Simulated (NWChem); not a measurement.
|  | SMILES | formula | geometry optimised at |
|---|---|---|---|
| A | [NH2][Sn]([OH])([OH])[OH] | SnNH5O3 | PBE0/def2-SVP |
| B | FB1OC=CO1 | C2H2BFO2 | PBE0/def2-SVP |
| C | [F][Bi]([OH])[F] | BiHOF2 | PBE-D3(BJ)/def2-SVP |
| D | [Cl][BiH][Cl] | BiHCl2 | PBE0/def2-SVP |

**Question.** Rank by dipole moment, lowest first, as NWChem gives it at LC-wPBE (HJS exchange hole, range parameter 0.4 per bohr)/def2-SVP; def2 core potentials past Kr. Flexible species stand in one conformer each, which need not be the lowest.

**Answer.** A (0.73 D), B (2.47 D), C (3.42 D), D (4.36 D)
